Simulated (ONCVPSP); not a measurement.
Pseudopotential generation for germanium (Ge): ONCV, PBEsol, scalar-relativistic.

```json
{"Element": "germanium", "Generator": "ONCVPSP 4.0.1", "Type": "optimised norm-conserving Vanderbilt (ONCV)", "Functional": "PBEsol", "Relativity": "scalar-relativistic", "Frozen core": "[Ne] 3s2", "Valence charge": "20", "Reference configuration": "3p6 3d10 4s2 4p1 (charge +1)", "Partial waves": "4s: rc 1.25 bohr, ncon 4, nbas 8, qcut 4.6 1/bohr, 2 projectors, debl 1.1 Ha; 3p+4p: rc 1.15 bohr, ncon 4, nbas 7, qcut 15.2 1/bohr, 2 projectors; 3d: rc 0.70 bohr, ncon 4, nbas 9, qcut 24.6 1/bohr, 2 projectors, debl 3.7 Ha; f scattering state at 0.15 Ha: rc 1.25 bohr, ncon 3, nbas 7, qcut 8 1/bohr, 2 projectors, debl 1.4 Ha", "Local potential": "polynomial inside 0.60 bohr (lpopt 5, dvloc0 0 Ha)", "Core correction": "Teter function, fcfact 1.75, rcfact 1.45"}
```

Task: Is a potential produced?

Result: No. ONCVPSP 4.0.1 stopped with "optimize: ERROR ps0norm > uunorm, code will stop": the continuity conditions at rc already need more norm inside rc than the all-electron wave has, so norm conservation cannot be met. It happened in the s channel.

Timing: the ONCVPSP run behind this lasted 0.23 s of wall time on one thread (processor not recorded).
